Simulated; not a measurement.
The numbers below are computed, except where a source is named.
Species: the argon ion Ar2+. Configuration: [Ne] 3s2 3p4.

Level of theory: scalar-relativistic Kohn-Sham, exchange-only PBE, spin-polarised, spherical densities, point nucleus; open shells are filled with parallel spins first (a radial shooting solver on a logarithmic mesh with Libxc functionals).

Energy parts (eV):
part                  energy
total             -14340.803
kinetic            14432.604
electron-nucleus  -33807.394
Hartree             5832.767
exchange            -798.779

Orbitals (lengths in bohr, moments of r in powers of bohr):
orbital  occ.  eigenvalue (eV)     <r^2>      <r>   <1/r>
1s up       1        -3150.856  0.009888  0.08573   17.69
1s down     1        -3150.388  0.009886  0.08572   17.70
2s up       1        -325.7128    0.2035   0.4141   3.554
2s down     1        -325.2621    0.2032   0.4138   3.554
2p up       3        -258.9118    0.1761   0.3764   3.456
2p down     3        -258.2799    0.1758   0.3762   3.456
3s up       1         -50.6558     2.026    1.327   1.047
3s down     1         -47.5793     2.066    1.338   1.041
3p up       3         -35.5112     2.510    1.464  0.9285
3p down     1         -32.6277     2.622    1.492  0.9150
3d up       0         -14.7793     4.991    2.012  0.6381
3d down     0         -12.7432     6.038    2.202  0.5933
4s up       0         -13.3825     13.91    3.517  0.3776

The highest occupied level is 3p down at -32.628 eV. For comparison, the ionisation energy in NIST's Atomic Spectra Database is 40.74 eV (semi-empirical). In exact Kohn-Sham theory the highest level is minus the ionisation energy, but local and semilocal functionals leave it too shallow, through self-interaction and a potential that decays too fast; potentials with the right tail come closer. Spin moment in Bohr magnetons: 2. The density falls to 0.001 e/bohr^3 at r = 3.21 bohr.

Run time: the run behind this took 0.12 s of wall time on one thread of Arm Neoverse V2. The host was shared with other jobs, which can slow a run.
